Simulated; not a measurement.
Results of a calculation; reference values are marked as such.
All-electron atom: Zr in [Kr] 4d2 5d2 (not the ground configuration). Level of theory: scalar-relativistic Kohn-Sham, PBE, spin-polarised, spherical densities, finite nucleus; open shells are filled with parallel spins first (spin-orbit coupling, left out, can overturn this in heavy ions); Fermi nuclear charge, rms radius 4.2694 fm (a radial shooting solver on a logarithmic mesh with Libxc functionals).

Unscreened Slater integrals over Kohn-Sham orbitals (cm^-1). They are taken over the spin-up orbitals. Empty in this configuration: 5s.

integral    value
F0(5d,5d)   26067
F2(5d,5d)   14310
F4(5d,5d)  9680.0
F0(5d,4d)   33549
F2(5d,4d)  5535.5
F4(5d,4d)  2235.7
G0(5d,4d)  1587.9
G2(5d,4d)  1760.5
G4(5d,4d)  1349.1
F0(5d,4p)   34405
F2(5d,4p)  3995.2
G1(5d,4p)  2756.6
G3(5d,4p)  1791.1
F0(5d,4s)   34622
G2(5d,4s)  2203.7
F0(5d,5s)   32143
G2(5d,5s)  3591.1
F0(4d,4d)   98206
F2(4d,4d)   48895
F4(4d,4d)   31678
F0(4d,4p)  114970
F2(4d,4p)   54114
G1(4d,4p)   65675
G3(4d,4p)   39763
F0(4d,4s)  118850
G2(4d,4s)   45066
F0(4d,5s)   70070
G2(4d,5s)   17351
F0(4p,4p)  144410
F2(4p,4p)   75979
F0(4p,4s)  152510
G1(4p,4s)  103040
F0(4p,5s)   74759
G1(4p,5s)  5841.7
F0(4s,4s)  162330
F0(4s,5s)   75758
G0(4s,5s)  3679.7
F0(5s,5s)   59494

Derived for the open shells (J is the average intra-shell exchange parameter used in DFT+U). 4d: Racah B = F2/49 - 5 F4/441 = 638.7 cm^-1, C = 35 F4/441 = 2514 cm^-1, C/B = 3.94, F4/F2 = 0.648, J = (F2 + F4)/14 = 5755 cm^-1. 5d: Racah B = F2/49 - 5 F4/441 = 182.3 cm^-1, C = 35 F4/441 = 768.3 cm^-1, C/B = 4.21, F4/F2 = 0.676, J = (F2 + F4)/14 = 1714 cm^-1.

Timing: the run behind this took 0.35 s on one thread (processor not recorded).
